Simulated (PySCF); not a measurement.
Simulated absorption spectrum

Species: C3H12OSi2.
Numbering: `[CH3:1][CH2:2][Si@H:3]([SiH3:4])[O:5][CH3:6]` (hydrogens: H7, H8, H9 on C1; H10, H11 on C2; H12 on Si3; H13, H14, H15 on Si4; H16, H17, H18 on C6)

The calculation used PySCF 2.14.0, density-fitted response routines, TDDFT wB97X-D/def2-SVPD, vertical, gas phase, core orbitals frozen in the response. One conformer (not necessarily the lowest) at the GFN2-xTB geometry, without solvent, vibrations or thermal averaging. Torsions of this conformer, `[CH3:1][CH2:2][Si@H:3]([SiH3:4])[O:5][CH3:6]`: C1–C2–Si3–Si4 173°, C2–Si3–O5–C6 -72°.

Computed states:

| state | E (eV) | f |
| --- | --- | --- |
| S1 | 6.67 | 0.020 |
| S2 | 7.10 | 0.047 |
| S3 | 7.19 | 0.052 |
| S4 | 7.66 | 0.018 |
| S5 | 7.76 | 0.0077 |
| S6 | 8.09 | 0.155 |
| S7 | 8.21 | 0.018 |
| S8 | 8.29 | 0.0036 |

Each state is given a Gaussian of 0.5 eV full width at half maximum, with ε(max) = 2.175×10⁸ f / Δν̃ (Δν̃ the width in cm⁻¹). The width is an assumption, not a result. The curve ends short of the highest state used, and states not computed would add to its high-energy end.

(1) Give the broadened spectrum and its maxima.

(2) Coming from long wavelengths, where does ε first pass 100 L mol⁻¹ cm⁻¹?

(3) On this curve, what absorbance would a 10⁻⁴ mol/L sample give at 193 nm over a 1 cm path?

## Answers

(1) 
```tsv
λ (nm)	ε (L mol⁻¹ cm⁻¹)
161.1	3080
162.5	2548
163.9	2362
165.3	2492
166.7	2897
168.0	3457
169.4	4147
170.8	4782
172.2	5218
173.5	5362
174.9	5215
176.3	4804
177.7	4225
179.1	3592
180.4	3034
181.8	2518
183.2	2106
184.6	1784
186.0	1527
187.3	1322
188.7	1120
190.1	929
191.5	748
192.9	582
194.2	447
195.6	324
197.0	226
198.4	152
199.8	98
201.1	64
202.5	39
203.9	23
205.3	13
206.6	8
208.0	4
209.4	2
```

Maxima: 174 nm (7.14 eV), ε about 5400, made up of S2 (46%) and S3 (51%) (ε in L mol⁻¹ cm⁻¹; maxima over ε = 5, shares over 10%). At its high-energy end, 7.69 eV, the curve is still rising (ε about 3000, from S4, S5 and S6).

(2) At about 200 nm (6.21 eV), 0.46 eV below S1.

(3) 193 nm is 6.424 eV, where ε is about 570 L mol⁻¹ cm⁻¹, so A = ε c l ≈ 0.057 (Beer–Lambert, with the gas-phase spectrum and the assumed width).

Cost: the TDDFT wB97X-D/def2-SVPD run behind this (18 atoms in its input) needed 88 s (wall time) on one thread (processor not recorded).
